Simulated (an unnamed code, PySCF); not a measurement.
Energy difference 3 R1 → P1, each structure at its B3LYP-D3(BJ)/def2-TZVP stationary point, reached from a drawn start (curvature not checked).
R1: H2O (SMILES O), charge 0, multiplicity 1.
P1, H6O3 (SMILES O.O.O) (charge 0, multiplicity 1):
```xyz
9

O     -0.986    -0.224     1.250
H     -1.170    -0.011     0.312
H     -1.475    -1.029     1.445
O      1.586     0.095     0.232
H      0.866    -0.110     0.862
H      2.204    -0.641     0.274
O     -0.612     0.362    -1.439
H     -0.727     1.242    -1.810
H      0.314     0.316    -1.125
```

P less R. No zero-point or thermal terms. One arrangement of each flexible species, with no search for the lowest. No counterpoise correction.

Correlated levels freeze the cores.

Run with the unnamed code (Gaussian basis) for Hartree–Fock, density functionals and correlated methods; PySCF for the D3/D4 terms. No computed number here is a measurement.

Total energies in hartree:

```csv
structure,PBE/def2-TZVPPD,B3LYP-D3(BJ)/def2-TZVPPD,CCSD(T)/aug-cc-pVTZ
R1,-76.383563,-76.470022,-76.342293
P1,-229.176270,-229.436040,-229.052685
```

Problem. Work out the reaction energy at each level in eV (1 hartree = 27.21139 eV), and say how far PBE/def2-TZVPPD lies from CCSD(T)/aug-cc-pVTZ.

Solution. 
- PBE/def2-TZVPPD: (-229.176270) − 3 × (-76.383563) = -0.025581 hartree = -0.696 eV
- B3LYP-D3(BJ)/def2-TZVPPD: (-229.436040) − 3 × (-76.470022) = -0.025974 hartree = -0.707 eV
- CCSD(T)/aug-cc-pVTZ: (-229.052685) − 3 × (-76.342293) = -0.025806 hartree = -0.702 eV
PBE/def2-TZVPPD less CCSD(T)/aug-cc-pVTZ: 0.006 eV. CCSD(T)/aug-cc-pVTZ is the level counted from, the highest shown, and no exact or measured value.

The unnamed code is a first-principles code.
